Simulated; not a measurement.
The numbers below are computed, except where a source is named.
Task: Rg I, configuration [Rn] 5f14 6d9 7s2 (a chosen configuration; the ground configuration is not known). Code: a radial shooting solver on a logarithmic mesh with Libxc functionals. Model: scalar-relativistic Kohn-Sham, TASK exchange with Perdew-Wang LDA correlation, spin-unpolarised, spherical densities, finite nucleus; meta-GGA in the generalised Kohn-Sham scheme; Fermi nuclear charge, rms radius 6.05 fm (estimated from 0.836 A^(1/3) + 0.57 fm). Some entries of the table are withheld. Estimate them.

orbital  occ.  eigenvalue (eV)  <r> (bohr)
1s          2        -187704.3    0.009982
2s          2        -38089.67     0.04191
2p          6        -28808.83     0.04206
3s          2              (1)      0.1094
3p          6        -7716.314      0.1187
3d         10              (2)      0.1096
4s          2        -2903.597      0.2333
4p          6        -2097.483      0.2612
4d         10        -1508.534      0.2698
4f         14        -956.8245      0.2565
5s          2        -745.6535      0.4625
5p          6              (3)      0.5343
5d         10        -263.5798      0.6038
6s          2        -132.0746      0.9535
5f         14         -66.1046      0.7299
6p          6         -60.3101         (4)
7s          2          -9.8506       2.453
6d          9          -7.6755       1.797

Result: 
(1) 3s eigenvalue (eV): -10199.72
(2) 3d eigenvalue (eV): -6173.961
(3) 5p eigenvalue (eV): -477.9728
(4) 6p <r> (bohr): 1.201

The calculation behind this took 0.19 s on one thread (processor not recorded).
